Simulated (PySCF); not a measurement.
A GIAO shielding run with PySCF 2.14 (density fitting, non-relativistic, gas phase) on SMILES O[Si@H](OCC)[SiH2][SiH2]C, C3H14O2Si3:

```
$ OMP_NUM_THREADS=1 python probes_run.py task.json out

{"job": {"kind": "nmr", "xc": "PBE0", "basis": "pcSseg-1"}, "charge": 0, "multiplicity": 1}
C     -3.605583     0.640215     1.118833
C     -2.767975    -0.189321     0.157303
O     -1.710708     0.578652    -0.329734
Si    -0.435228     0.055703    -1.201219
O      0.505183     1.376965    -1.333468
Si     0.867249    -1.481345    -0.091015
Si     3.105623    -0.946194     0.203846
C      3.314005     0.876109     0.703072
H     -4.008710     1.509796     0.605990
H     -2.989209     0.981782     1.946442
H     -4.425931     0.043657     1.507717
H     -3.384096    -0.533357    -0.683370
H     -2.372265    -1.077965     0.666340
H     -0.948102    -0.301499    -2.536680
H      0.100799     2.231320    -1.464950
H      0.765166    -2.783756    -0.781899
H      0.250467    -1.807683     1.216869
H      3.892737    -1.156429    -1.023369
H      3.779756    -1.760853     1.230732
H      2.896399     1.069641     1.687537
H      4.358907     1.171970     0.726768
H      2.801105     1.521976    -0.003958
```

Hardware: 1 thread of an Intel Xeon, shared host. The job also computes population analyses, field gradients.

Question: How large is the calculation?

Answer: 90 electrons, 227 basis functions and 1250 auxiliary functions.

Question: How long does it take, and how much memory does it need?

Answer: 88 s of wall time, with 14 SCF cycles and 4 response iterations; peak memory 0.96 GiB. Times on a shared host scatter by some tens of per cent.
